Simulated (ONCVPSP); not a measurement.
Es, ONCV: configuration errors across variants

ONCVPSP 4.0.1 input, shortened (lines: element, Z, core and valence counts, functional; n l f; lmax; l rc ep ncon nbas qcut; lloc lpopt rc5 dvloc0; l nproj debl; icmod fcfact rcfact), PBE, scalar-relativistic:

```
  Es 99.00   13    5        4      upf
    1    0    2.00
    2    0    2.00
    2    1    6.00
    3    0    2.00
    3    1    6.00
    3    2   10.00
    4    0    2.00
    4    1    6.00
    4    2   10.00
    4    3   14.00
    5    0    2.00
    5    1    6.00
    5    2   10.00
    5    3   10.00
    6    0    2.00
    6    1    6.00
    6    2    1.00
    7    0    2.00
    3
    0    2.00    0.00    3    6    5.10
    1    2.55    0.00    4    9    5.10
    2    4.00    0.00    5   10    4.80
    3    1.40    0.00    4    8   14.50
    4    3    0.85    0.00
    0    2    0.90
    1    2    0.90
    2    3    3.40
    3    2    3.80
    1    0.35    0.00
```

In the p channel the program set the typed energies aside and used -1.016, 0.250 Ha.

All-electron excitation energies from the reference (eV): (1) 5f11 6s2 6p6 6d0 7s2 -5.683; (2) 5f11 6s2 6p6 6d0 7s1 0.981; (3) 5f11 6s2 6p6 6d0 7s0 13.460.

2 further variants failed, have other tests or too few solved ones, and are left out.

A true bound ghost makes a file unfit for plane-wave use even where its test errors are small: the radial tests pick states by their node count and pass the ghost by.

Errors AE − PS in meV (a dash: test not solved or not reliable):

```tsv
change	(1)	(2)	(3)	bound ghosts	GHOST(+) flags above zero
base	-65	-63	-57	s, p	d
all radii but the core radius scaled by about 0.87 (s 1.74, p 2.24, d 3.50, f 1.22 bohr); local potential polynomial inside 0.74 bohr (lpopt 3, dvloc0 0 Ha)	-38	-40	-42	s, p	s, d, f
all radii but the core radius scaled by about 1.13 (s 2.26, p 2.88, d 4.50, f 1.58 bohr); local potential polynomial inside 0.96 bohr (lpopt 3, dvloc0 0 Ha)	-97	-89	-72	s, p, d	d
```

Task: Give the same row for: all radii but the core radius scaled by about 0.77 (s 1.54, p 1.96, d 3.08, f 1.08 bohr); local potential polynomial inside 0.66 bohr (lpopt 3, dvloc0 0 Ha).

Result: -81, -86, -94; bound ghosts: s, p, d; GHOST(+) flags above zero: s.

Run times: 4 timed runs behind this needed 7.7 to 8.9 s of wall time each, on one thread (processor not recorded).
